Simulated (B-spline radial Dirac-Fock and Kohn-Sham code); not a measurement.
Model: Dirac-Fock (average of configuration) total-energy differences with a finite nucleus, the Breit interaction including its frequency dependence, and self-energy and vacuum-polarisation corrections. Program: a B-spline atomic structure program. Free atoms and ions in their tabulated ground configurations, energies from the vacuum level.

Question: Order these levels by binding energy, lowest first.
A. Rf⁴⁺ 4f5/2
B. Sb³⁺ 3p1/2
C. Sr⁵⁺ 3s
D. Xe⁵⁺ 3d5/2
E. N 1s
F. Db⁺ 5s

Answer: E (411.9 eV), C (439.0 eV), F (589.2 eV), D (741.5 eV), A (761.5 eV), B (855.9 eV).

Values without a named source are computed, but for edge energies of neutral atoms, which are taken from tables.
